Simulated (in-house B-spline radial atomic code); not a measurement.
**Binding energies in the uranium ion U⁵²⁺**

NIST's tabulated ground configuration is [Kr] 4d4; each binding energy is the energy of the ion with one electron taken from that subshell, relaxed, less that of the parent. Computed with an all-electron radial atomic-structure program (B-spline basis): Dirac-Hartree-Fock, average of configuration, Fermi nucleus of rms radius 5.8571 fm. Energies include first-order Breit, QED and recoil terms.

```csv
subshell,X-ray name,binding energy (eV),-ε (eV),relaxation (eV)
1s,K,118352,119160.1,68.9
2s,L1,24516.4,24648.4,28.4
2p1/2,L2,23704.6,23841.4,33.9
2p3/2,L3,19919,20006.6,28.2
3s,M1,8214.8,8245.8,7.5
3p1/2,M2,7855.8,7886.9,8.6
3p3/2,M3,6949.9,6969.5,6.9
4s,N1,3774.4,3783.1,1.2
4p1/2,N2,3605.8,3614.1,1.3
4p3/2,N3,3312.6,3317.6,1.0
4d,"N4,5",3038,3041.3,1.1
```

Relaxation = -ε minus the binding energy without Breit, QED and recoil terms.

Q: What does it cost to remove both a 1s and a 4d electron?

A: 121500 eV, which is 106.4 eV more than the two single binding energies together.

Q: What does it cost to remove both a 4s and a 4d electron?

A: 6887.1 eV, which is 74.64 eV more than the two single binding energies together.

Q: What does it cost to remove two 1s electrons?

A: 238800 eV, which is 2095 eV more than the two single binding energies together.

Time and hardware: 19 timed runs behind this needed 0.47 to 0.73 s of wall time each (median 0.5 s), on one thread (processor not recorded).
